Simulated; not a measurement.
Fm IV, configuration [Hg] 5f11.5 6p5.5 (fractional occupations, a model configuration).

Method: scalar-relativistic Kohn-Sham, AM05, spin-polarised, spherical densities, finite nucleus; open shells are filled with parallel spins first (spin-orbit coupling, left out, can overturn this in heavy ions); Fermi nuclear charge, rms radius 5.89 fm (estimated from 0.836 A^(1/3) + 0.57 fm); computed with a radial shooting solver on a logarithmic mesh with Libxc functionals.

Energy parts (eV):
total: -943556.30
kinetic: 1152484.22
electron-nucleus: -2425952.63
Hartree: 344445.54
exchange-correlation: -14533.43

Orbitals (lengths in bohr, moments of r in powers of bohr; r(max) is where P^2 peaks):
| orbital | occ. | eigenvalue (eV) | <1/r> | r(max) | <r^4> |
|---|---|---|---|---|---|
| 1s up | 1 | -142492.8 | 143.6 | 0.006925 | 1.242e-07 |
| 1s down | 1 | -142492.7 | 143.6 | 0.006925 | 1.242e-07 |
| 2s up | 1 | -27560.70 | 33.92 | 0.04228 | 0.00001626 |
| 2s down | 1 | -27560.66 | 33.92 | 0.04228 | 0.00001626 |
| 2p up | 3 | -22169.54 | 26.91 | 0.03709 | 0.00001626 |
| 2p down | 3 | -22169.49 | 26.91 | 0.03709 | 0.00001626 |
| 3s up | 1 | -7160.196 | 12.39 | 0.1204 | 0.0005720 |
| 3s down | 1 | -7159.826 | 12.39 | 0.1204 | 0.0005720 |
| 3p up | 3 | -5691.755 | 10.45 | 0.1253 | 0.0007316 |
| 3p down | 3 | -5691.364 | 10.45 | 0.1253 | 0.0007316 |
| 3d up | 5 | -4576.094 | 9.592 | 0.1029 | 0.0005721 |
| 3d down | 5 | -4575.773 | 9.592 | 0.1029 | 0.0005721 |
| 4s up | 1 | -1929.170 | 5.435 | 0.2670 | 0.01109 |
| 4s down | 1 | -1928.892 | 5.434 | 0.2670 | 0.01109 |
| 4p up | 3 | -1451.058 | 4.664 | 0.2896 | 0.01614 |
| 4p down | 3 | -1450.800 | 4.664 | 0.2896 | 0.01614 |
| 4d up | 5 | -1026.291 | 4.207 | 0.2920 | 0.01981 |
| 4d down | 5 | -1026.005 | 4.207 | 0.2920 | 0.01979 |
| 4f up | 7 | -596.4121 | 3.869 | 0.2494 | 0.02010 |
| 4f down | 7 | -596.0184 | 3.869 | 0.2495 | 0.02007 |
| 5s up | 1 | -465.8353 | 2.519 | 0.5429 | 0.1799 |
| 5s down | 1 | -464.7097 | 2.522 | 0.5426 | 0.1794 |
| 5p up | 3 | -312.1314 | 2.138 | 0.6083 | 0.3068 |
| 5p down | 3 | -310.7642 | 2.140 | 0.6079 | 0.3058 |
| 5d up | 5 | -166.6381 | 1.795 | 0.6783 | 0.5907 |
| 5d down | 5 | -165.0744 | 1.797 | 0.6777 | 0.5890 |
| 6s up | 1 | -89.4883 | 1.071 | 1.136 | 4.214 |
| 6s down | 1 | -87.8825 | 1.068 | 1.137 | 4.274 |
| 6p up | 3 | -53.3594 | 0.8338 | 1.379 | 10.66 |
| 6p down | 2.5 | -52.0818 | 0.8275 | 1.383 | 11.02 |
| 5f up | 7 | -34.6848 | 1.243 | 0.8231 | 3.812 |
| 5f down | 4.5 | -33.0639 | 1.239 | 0.8221 | 4.026 |

The highest occupied level is 5f down at -33.064 eV. The electron density at the nucleus is 1.364e+07 e/bohr^3 (large components only).

The calculation behind this took 0.38 s of wall time on one thread (processor not recorded).
